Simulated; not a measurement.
All-electron atom: the actinium ion Ac52+ in [Kr] 4d1. Calculated with a radial shooting solver on a logarithmic mesh with Libxc functionals: Dirac Kohn-Sham, exchange-only PBE, spin-unpolarised, spherical densities, finite nucleus; open shells fill j = l - 1/2 first; Fermi nuclear charge, rms radius 5.6697 fm.

Spin-orbit splittings of the eigenvalues, e(l+1/2) - e(l-1/2), with zeta = 2 splitting/(2l+1) and mean radii in bohr:

shell,occ.,splitting (eV),zeta (eV),<r> j=l-1/2,<r> j=l+1/2
2p,6,3254,2169,0.04829,0.05807
3p,6,766.9,511.3,0.1435,0.1602
3d,10,160.0,64.00,0.1381,0.1431
4p,6,253.7,169.1,0.3022,0.3267
4d,1,53.00,21.20,0.3131,0.3198

The calculation behind this took 0.08 s (wall time) on one thread (processor not recorded).
